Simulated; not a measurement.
Sum of <r^2> over all electrons (bohr^2) across the periodic table, ions of charge +3 in their NIST ground configurations, period by period with the f blocks last; some elements are not shown. Method: scalar-relativistic Kohn-Sham, PBE, spin-polarised, spherical densities, finite nucleus; open shells are filled with parallel spins first (spin-orbit coupling, left out, can overturn this in heavy ions); Fermi nuclear charge, rms radius of each element as measured or else 0.836 A^(1/3) + 0.57 fm; computed with a radial shooting solver on a logarithmic mesh with Libxc functionals.

B 0.289  C 2.09  N 3.01  O 3.39  F 3.57  Ne 3.65
Mg 3.71  Al 3.68  Si 6.81  P 8.79  S 10.5  Cl 11.4  Ar 12.0
K 12.4  Ca 12.5  Sc 12.5  Ti 12.9  V 13.2  Cr 13.2  Mn 13.2  Fe 13.1  Co 13.1  Ni 13.0  Cu 12.9  Zn 12.7  Ga 12.6  Ge 14.7  As 16.4  Se 18.5  Br 19.9  Kr 20.9
Rb 21.7  Sr 22.2  Zr 24.2  Nb 25.2  Mo 25.8  Tc 26.1  Ru 26.2  Rh 26.3  Pd 26.2  Ag 26.1  Cd 25.9  In 25.6  Sn 28.0  Sb 30.0  Te 32.8  I 34.8  Xe 36.2
Cs 37.4  Ba 38.3  Lu 31.9  Hf 33.6  Ta 34.9  W 35.8  Re 36.4  Os 36.8  Ir 37.2  Pt 37.5  Au 37.5  Hg 37.5  Tl 37.5  Pb 39.4  Bi 41.1  Po 44.2  At 46.6  Rn 48.4
Fr 50.0  Ra 51.2  Lr 46.5  Rf 51.2  Db 50.3  Sg 51.5  Bh 52.3  Hs 54.9
La 38.8  Ce 38.4  Pr 37.8  Nd 37.3  Pm 36.8  Sm 36.2  Eu 35.7  Gd 35.1  Tb 34.7  Dy 34.2  Ho 33.7  Er 33.2  Tm 32.8  Yb 32.3
Ac 52.0  Th 52.3  Pa 52.3  U 52.0  Np 51.6  Pu 51.2  Am 50.7  Cm 50.1  Bk 49.7  Cf 49.2  Es 48.6  Fm 48.1  Md 47.6  No 47.0

Timing: 102 timed runs behind this took 0.09 to 5.2 s of wall time each (median 0.36 s), on one thread (processor not recorded).
